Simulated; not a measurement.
Input (r2SCAN/def2-TZVP):

Input:
```yaml
crystal:
  periodic: [false, false, false]
  atoms:
    - {symbol: Cs, position_ang: [-0.00000000, -0.00000000, -1.22009712]}
    - {symbol: Br, position_ang: [0.00000000, 0.00000000, 1.91729547]}
basis:
  gaussian:
    orbitals: def2-TZVP
hamiltonian:
  xc: {name: r2SCAN}
relax: {f_tol: 0.003, max_steps: 100}
```

End of the output:

```
reference -70597.09490599 eV, -2594.3953853654 hartree; 22, 22 occupied and 55, 55 virtual orbitals, 694 factors
relax step   1: F+E_penalty+E_count = -70597.09487587 eV  Δ(F+E_penalty+E_count) = +0.000e0 eV  max|allowed force component| = 7.421e-2 eV/Å  Δτ_max = 0.0000 Å  (24 SCF iters, accepted)
these checks for a lower state are left out or cut short: starts, cluster_reference, orbital_swaps, neighbouring_geometries, increment
integrals: 0.03 GiB planned
694 factors; their error is unknown
mean field: 0.19 GiB planned
mean field evaluation 16: about -70597.1221 eV, gradient 2.3e-4 eV
mean field -70597.09546467 eV, -2594.3954058965 hartree, gradient 1.1e-5 eV, S^2 0.000000; 0 other end points of the search recorded, 0 dependent functions left out
the calculation of the forces begins
reference -70597.09549474 eV, -2594.3954070016 hartree; 22, 22 occupied and 55, 55 virtual orbitals, 694 factors
relax step   2: F+E_penalty+E_count = -70597.09546467 eV  Δ(F+E_penalty+E_count) = -5.888e-4 eV  max|allowed force component| = 3.401e-2 eV/Å  Δτ_max = 0.0054 Å  (28 SCF iters, accepted)
these checks for a lower state are left out or cut short: starts, cluster_reference, orbital_swaps, neighbouring_geometries, increment
integrals: 0.03 GiB planned
694 factors; their error is unknown
mean field: 0.19 GiB planned
mean field -70597.09561626 eV, -2594.3954114676 hartree, gradient 1.1e-5 eV, S^2 0.000000; 0 other end points of the search recorded, 0 dependent functions left out
the calculation of the forces begins
reference -70597.09564630 eV, -2594.3954125713 hartree; 22, 22 occupied and 55, 55 virtual orbitals, 694 factors
relax step   3: F+E_penalty+E_count = -70597.09561626 eV  Δ(F+E_penalty+E_count) = -1.516e-4 eV  max|allowed force component| = 1.158e-3 eV/Å  Δτ_max = 0.0046 Å  (28 SCF iters, accepted)
integrals: 0.03 GiB planned
694 factors; their error is unknown
mean field: 0.19 GiB planned
mean field evaluation 32: about -70597.0956 eV, gradient 1.2e-5 eV
mean field -70597.09561626 eV, -2594.3954114676 hartree, gradient 1.2e-5 eV, S^2 0.000000; 1 other end points of the search recorded, 0 dependent functions left out
the calculation of the forces begins
reference -70597.09564630 eV, -2594.3954125713 hartree; 22, 22 occupied and 55, 55 virtual orbitals, 694 factors
Total energy: -70597.09564630 eV, -2594.3954125713 hartree
Atom 0 at    -0.000000     0.000000    -1.210076 Å, force    -0.000000    -0.000000    -0.001158 eV/Å
Atom 1 at     0.000000    -0.000000     1.907275 Å, force     0.000000     0.000000     0.001158 eV/Å
Dipole moment:     0.000000     0.000000    -2.295649 e Å
```
